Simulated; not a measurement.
Question: The table gives one normalised radial function P(r) = r R(r) (large component) of Rg in [Rn] 5f14 6d9.5 7s1 7p0.5 (r in bohr). Calculated with a radial shooting solver on a logarithmic mesh with Libxc functionals: Dirac Kohn-Sham, LDA (Slater exchange, Perdew-Wang correlation), spin-unpolarised, spherical densities, finite nucleus; open shells are shared between the two j in proportion to 2j + 1; Fermi nuclear charge, rms radius 6.05 fm (estimated from 0.836 A^(1/3) + 0.57 fm).

r,P
0.001462,0.0002
0.002045,0.0004
0.002862,0.0008
0.004005,0.0016
0.005604,0.0033
0.00778,0.0069
0.01089,0.0144
0.01523,0.0295
0.02132,0.0574
0.02983,0.1034
0.04174,0.1640
0.05841,0.2110
0.08174,0.1804
0.1144,0.0130
0.1601,-0.2215
0.224,-0.2621
0.3134,0.0599
0.4386,0.4070
0.6137,0.2334
0.8588,-0.3756
1.202,-0.8166
1.668,-0.8034
2.334,-0.5238
3.267,-0.2439
4.571,-0.0790
6.397,-0.0162
8.951,-0.0018
12.53,-0.0001
17.53,0.0000

Which n and l does it have? It may be an empty orbital.

Answer: n = 6, l = 2: the number of nodes gives n - l - 1 = 3, the rise at small r points to l (for j = l - 1/2 the large component starts outside the nucleus as r^gamma with gamma = sqrt(l^2 - (Z/c)^2) = 1.83 and the r^(l+1) term takes over further out; the orbital of l - 1 with the same j starts with the same power, but with a larger coefficient, and does not steepen), and the extent must fit the shell. The curve is that of 6d3/2; the two j differ most near the nucleus, where j = l - 1/2 has the larger amplitude, and in heavy atoms j = l - 1/2 is also the more compact. 6d3/2: eigenvalue -10.087 eV, 3 radial nodes at r = 0.117, 0.299, 0.706 bohr, <r> = 1.73 bohr, 90 % of the charge inside 2.64 bohr.

Time and hardware: the calculation behind this needed 0.3 s of wall time on one thread (processor not recorded).
